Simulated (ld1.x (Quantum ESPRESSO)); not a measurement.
## Plane-wave convergence, TM potential for Dy

ld1.x (Quantum ESPRESSO) 7.5 input, shortened:

```
&input
   title='Dy', zed=66., rel=1, dft='WC', iswitch=3,
   config='[Xe] 4f9 5d1 6s0 6p0'
 /
 &inputp
   pseudotype=2, tm=.true., lloc=1,
   nlcc=.false.
 /
3
5S  1  0   2.00   0.00  2.10  2.10  0.0
5D  3  2   1.00   0.00  2.20  2.20  0.0
5P  2  1   6.00   0.00  2.55  2.55  0.0
 &test
   configts(1)='5s2 5p6 5d1 6s0 6p0'
 /
```

The pseudo-atom Hamiltonian at the reference potential is diagonalised in spherical Bessel functions j_l(qr) that vanish at 20 bohr, with q² up to the cutoff. All-electron valence levels (Ry): 5s -4.9187, 6s -1.1205, 5d -1.1116, 5p -3.1269, 6p -0.7895.

Problem. How do the lowest levels (Ry) of each channel move with the cutoff, and are there ghosts?

Solution.

```json
{"cutoff (Ry)": "8", "s #1": "-4.8531", "s #2": "-1.1198", "s #3": "-0.4670", "d #1": "-1.0136", "d #2": "-0.4007", "p #1": "-2.9880", "p #2": "-0.7638", "p #3": "-0.3462", "f #1": "-0.3188", "f #2": "-0.1773", "Σ f·Δε (mRy)": "1062.8"}
{"cutoff (Ry)": "10", "s #1": "-4.8608", "s #2": "-1.1206", "s #3": "-0.4672", "d #1": "-1.0584", "d #2": "-0.4108", "p #1": "-3.0719", "p #2": "-0.7869", "p #3": "-0.3549", "f #1": "-0.3201", "f #2": "-0.1783", "Σ f·Δε (mRy)": "499.5"}
{"cutoff (Ry)": "12", "s #1": "-4.8776", "s #2": "-1.1248", "s #3": "-0.4684", "d #1": "-1.0861", "d #2": "-0.4171", "p #1": "-3.1093", "p #2": "-0.8009", "p #3": "-0.3604", "f #1": "-0.3208", "f #2": "-0.1789", "Σ f·Δε (mRy)": "213.5"}
{"cutoff (Ry)": "15", "s #1": "-4.8953", "s #2": "-1.1309", "s #3": "-0.4703", "d #1": "-1.1010", "d #2": "-0.4206", "p #1": "-3.1251", "p #2": "-0.8098", "p #3": "-0.3641", "f #1": "-0.3214", "f #2": "-0.1793", "Σ f·Δε (mRy)": "68.6"}
{"cutoff (Ry)": "18", "s #1": "-4.9117", "s #2": "-1.1381", "s #3": "-0.4727", "d #1": "-1.1095", "d #2": "-0.4226", "p #1": "-3.1266", "p #2": "-0.8115", "p #3": "-0.3648", "f #1": "-0.3215", "f #2": "-0.1794", "Σ f·Δε (mRy)": "18.2"}
{"cutoff (Ry)": "21", "s #1": "-4.9156", "s #2": "-1.1401", "s #3": "-0.4733", "d #1": "-1.1110", "d #2": "-0.4229", "p #1": "-3.1267", "p #2": "-0.8119", "p #3": "-0.3650", "f #1": "-0.3215", "f #2": "-0.1795", "Σ f·Δε (mRy)": "8.3"}
{"cutoff (Ry)": "30", "s #1": "-4.9165", "s #2": "-1.1407", "s #3": "-0.4735", "d #1": "-1.1115", "d #2": "-0.4230", "p #1": "-3.1269", "p #2": "-0.8119", "p #3": "-0.3651", "f #1": "-0.3215", "f #2": "-0.1795", "Σ f·Δε (mRy)": "5.0"}
{"cutoff (Ry)": "35", "s #1": "-4.9174", "s #2": "-1.1411", "s #3": "-0.4737", "d #1": "-1.1115", "d #2": "-0.4230", "p #1": "-3.1269", "p #2": "-0.8120", "p #3": "-0.3651", "f #1": "-0.3215", "f #2": "-0.1795", "Σ f·Δε (mRy)": "2.9"}
{"cutoff (Ry)": "40", "s #1": "-4.9183", "s #2": "-1.1417", "s #3": "-0.4738", "d #1": "-1.1115", "d #2": "-0.4230", "p #1": "-3.1269", "p #2": "-0.8120", "p #3": "-0.3651", "f #1": "-0.3215", "f #2": "-0.1795", "Σ f·Δε (mRy)": "1.0"}
{"cutoff (Ry)": "45", "s #1": "-4.9186", "s #2": "-1.1418", "s #3": "-0.4739", "d #1": "-1.1116", "d #2": "-0.4230", "p #1": "-3.1269", "p #2": "-0.8120", "p #3": "-0.3651", "f #1": "-0.3215", "f #2": "-0.1795", "Σ f·Δε (mRy)": "0.3"}
{"cutoff (Ry)": "50", "s #1": "-4.9187", "s #2": "-1.1419", "s #3": "-0.4739", "d #1": "-1.1116", "d #2": "-0.4230", "p #1": "-3.1269", "p #2": "-0.8120", "p #3": "-0.3651", "f #1": "-0.3215", "f #2": "-0.1795", "Σ f·Δε (mRy)": "0.1"}
{"cutoff (Ry)": "400", "s #1": "-4.9187", "s #2": "-1.1420", "s #3": "-0.4739", "d #1": "-1.1116", "d #2": "-0.4230", "p #1": "-3.1269", "p #2": "-0.8120", "p #3": "-0.3651", "f #1": "-0.3215", "f #2": "-0.1795", "Σ f·Δε (mRy)": "0.0"}
```

Result: no extra level below or beside the all-electron valence levels (s, d, p, f tested); 10 mRy is reached at 21 Ry and 1 mRy at 40 Ry.

Its largest configuration-test error is +548 meV.

Cost: the calculation behind this took 1.7 s on one thread (processor not recorded).
